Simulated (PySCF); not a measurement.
Al(H)(Cl)2(NH3) (AlCl2H4N), SMILES N.[Cl][AlH][Cl] (of its parts, which are bonded in the computed structure), neutral, multiplicity 1. Atoms are numbered in the order given.

```xyz
8

Al     0.6446    -0.1217     0.0000
H      2.1886    -0.4610     0.0000
Cl    -0.2071     0.6543     1.8026
Cl    -0.2071     0.6543    -1.8026
N     -0.2961    -1.9278     0.0000
H     -0.8935    -1.9882     0.8278
H      0.3339    -2.7316     0.0000
H     -0.8935    -1.9882    -0.8278
```

Coordinates come from a PBE0-D3(BJ)/def2-SVP optimisation.

Calculation: PySCF with r2SCAN/def2-TZVP.

Atomic charges (e):

```json
[
 {"atom": "Al1", "meta-Löwdin": "0.67", "Löwdin": "-0.79"},
 {"atom": "H2", "meta-Löwdin": "-0.18", "Löwdin": "-0.13"},
 {"atom": "Cl3", "meta-Löwdin": "-0.40", "Löwdin": "0.21"},
 {"atom": "Cl4", "meta-Löwdin": "-0.40", "Löwdin": "0.21"},
 {"atom": "N5", "meta-Löwdin": "-0.51", "Löwdin": "-0.07"},
 {"atom": "H6", "meta-Löwdin": "0.28", "Löwdin": "0.19"},
 {"atom": "H7", "meta-Löwdin": "0.27", "Löwdin": "0.19"},
 {"atom": "H8", "meta-Löwdin": "0.28", "Löwdin": "0.19"}
]
```
